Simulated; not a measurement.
# Ligand exchange: BH2Cl + GeH3I → BH2I + GeH3Cl

Species: BH2Cl `BCl`, singlet; GeH3I `[GeH3][I]`, singlet; BH2I `BI`, singlet; GeH3Cl (chlorogermane) `[Cl][GeH3]`, singlet. The partners trade Cl for I: B–Cl and Ge–I bonds give way to B–I and Ge–Cl.

Shapes, held fixed at every level: PBE0-D4/def2-TZVP. Programs: an electronic-structure code. The zero-point and thermal change to 298 K, harmonic and unscaled (PBE0-D4/def2-TZVP), is -1.0 kJ/mol.

Question: Estimate ΔH(298 K) of this reaction.

Answer: The highest level, CCSD(T)/def2-TZVPP, gives ΔH(298 K) = +30.7 kJ/mol; the levels span +30.7 to +44.9. The column of differences is taken from that level and isn't an error. No measured value is set beside it here. For atoms past krypton def2 sets carry core potentials with scalar relativity. Relativity is left out for Ge. Outer-core shells of Ge, I are correlated in most correlated rows, in sets that cover them unevenly. CCSD(T)/def2-TZVPP lies outside the range of all other levels here, so it shouldn't be taken on trust. Core time is wall time times threads, on shared x86 and Arm servers, and rough.

```
                level                   kind  ΔH(298 K) (kJ/mol)  less CCSD(T)/def2-TZVPP core time (sum over the molecules)
          HF/def2-SVP           Hartree–Fock               +41.6                    +10.9                                  –
    PBE-D4/def2-TZVPP                    GGA               +35.0                     +4.3                              8.4 s
  BHLYP-D4/def2-TZVPP          global hybrid               +37.9                     +7.2                               12 s
   PBE0-D4/def2-TZVPP          global hybrid               +36.3                     +5.6                              8.8 s
r2SCAN0-D4/def2-TZVPP          global hybrid               +36.3                     +5.6                               16 s
    B2PLYP/def2-TZVPP          double hybrid               +34.3                     +3.6                               20 s
        CCSD/def2-SVP  coupled cluster or CI               +44.9                    +14.2                                  –
   CCSD(T)/def2-TZVPP  coupled cluster or CI               +30.7                      0.0                               52 s
```

Cost: 32 timed runs behind this (inputs of 4 to 5 atoms) took 0.25 to 14 s of wall time each (median 1.1 s), on 2 to 4 threads of Arm Neoverse V1 or Intel Xeon Platinum 8488C (where recorded). Among them: CCSD(T)/def2-SVP single point (4 runs), 0.25 to 1.9 s each; PBE-D4/def2-TZVPP single point (4 runs), 0.6 to 1 s each; PBE0-D4/def2-TZVPP single point (4 runs), 0.55 to 1.1 s each; r2SCAN0-D4/def2-TZVPP single point (4 runs), 1 to 1.8 s each; CCSD(T)/def2-TZVPP single point (4 runs), 1.1 to 8 s each; PBE0-D4/def2-TZVP vibrational analysis (4 runs), 3.1 to 14 s each. This isn't a like-for-like benchmark. Some hosts were shared, and the program was a development build.
